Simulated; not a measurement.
The gradient vanishes at this geometry of CH5AlO (point group Cs).

```xyz
8

C     -1.3604    -0.0078     0.1019
O      0.0282    -0.0371    -0.0141
Al     1.6953     0.0082    -0.1275
H     -1.6678     0.2133     1.1389
H     -1.7925    -0.9832    -0.1790
H     -1.7982     0.7601    -0.5594
H      2.5499    -0.4052     1.1504
H      2.3456     0.4517    -1.5111
```
Charge 0, spin multiplicity 1.

**Question.** Minimum or saddle, according to PBE/def2-TZVP, restricted as run?

**Answer.** First-order saddle, 136i cm⁻¹. Vibrational wavenumbers (cm⁻¹): 136i, 39, 100, 525, 585, 642, 778, 1148, 1151, 1260, 1442, 1445 (the lowest ones). The lowest imaginary mode moves mainly H6, H4, H7, H8, O2. Stepping along it and relaxing lowers the energy by 0.095 eV: the bonds are kept (that point against this one: sorted bond angles differing by up to 45°), and the point group is then Cs (minimum). Another start of this set ends 1.04 eV lower than the final point ([CH3][AlH][OH]; Cs).
